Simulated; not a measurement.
The numbers below are computed, except where a source is named.
Q: The radium ion Ra5+ is in [Hg] 6p3. Code: a radial shooting solver on a logarithmic mesh with Libxc functionals. Model: scalar-relativistic Kohn-Sham, PBE, spin-polarised, spherical densities, finite nucleus; Fermi nuclear charge, rms radius of each element as measured or else 0.836 A^(1/3) + 0.57 fm. Open shells are filled with parallel spins first. One electron is removed from 6p, 5d, 5p, 6s in turn, with full relaxation. Which removal costs least, and what does each cost?

A: 6p 68.195 eV; 6s 87.024 eV; 5d 128.76 eV; 5p 220.87 eV. The 6p electron leaves first.

Cost: 5 timed runs behind this needed 0.37 to 0.46 s of wall time each (median 0.43 s), on one thread (processor not recorded).
